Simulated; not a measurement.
The numbers below are computed, except where a source is named.
The rubidium ion Rb2+, configuration [Ar] 3d10 4s1 4p5 5p1 (not the ground configuration).

Level of theory: Dirac Kohn-Sham, LDA (Slater exchange, Perdew-Wang correlation), spin-unpolarised, spherical densities, finite nucleus; open shells fill j = l - 1/2 first; Fermi nuclear charge, rms radius 4.2036 fm (a radial shooting solver on a logarithmic mesh with Libxc functionals).

Energy parts (eV):
total: -80957.510
kinetic: 83236.325
electron-nucleus: -194612.588
Hartree: 33037.098
exchange-correlation: -2618.344

Orbitals (lengths in bohr, moments of r in powers of bohr):
orbital	occ.	eigenvalue (eV)	<1/r>	small-component weight
1s1/2	2	-15034.16	37.83	1.80e-02
2s1/2	2	-2034.130	8.490	3.60e-03
2p1/2	2	-1849.344	8.468	3.60e-03
2p3/2	4	-1788.667	8.157	3.51e-03
3s1/2	2	-326.2470	2.821	8.96e-04
3p1/2	2	-259.9953	2.712	8.46e-04
3p3/2	4	-250.8425	2.637	8.21e-04
3d3/2	4	-134.3962	2.407	7.05e-04
3d5/2	6	-132.8373	2.387	6.98e-04
4s1/2	1	-57.5640	0.9706	1.75e-04
4p1/2	2	-41.0169	0.8561	1.41e-04
4p3/2	3	-39.9159	0.8379	1.37e-04
4d3/2	0	-17.3626	0.5700	6.93e-05
4d5/2	0	-17.2670	0.5667	6.87e-05
4f5/2	0	-5.7156	0.2204	1.05e-05
4f7/2	0	-5.7153	0.2203	1.05e-05
5s1/2	0	-16.1769	0.3802	3.85e-05
5p1/2	1	-12.3411	0.3251	2.98e-05
5p3/2	0	-12.1572	0.3205	2.92e-05
6p1/2	0	-5.5216	0.1774	1.32e-05
6p3/2	0	-5.4524	0.1753	1.29e-05

The highest occupied level is 5p1/2 at -12.341 eV. The configuration is held as typed, so some empty levels lie below it. The density falls to 0.001 e/bohr^3 at r = 4.59 bohr. Summed over all electrons, <r^2> = 40.38 bohr^2, which gives a Langevin (diamagnetic) susceptibility term of -32 x 10^-6 cm^3/mol.

Time and hardware: the calculation behind this needed 0.14 s (wall time) on one thread (processor not recorded).
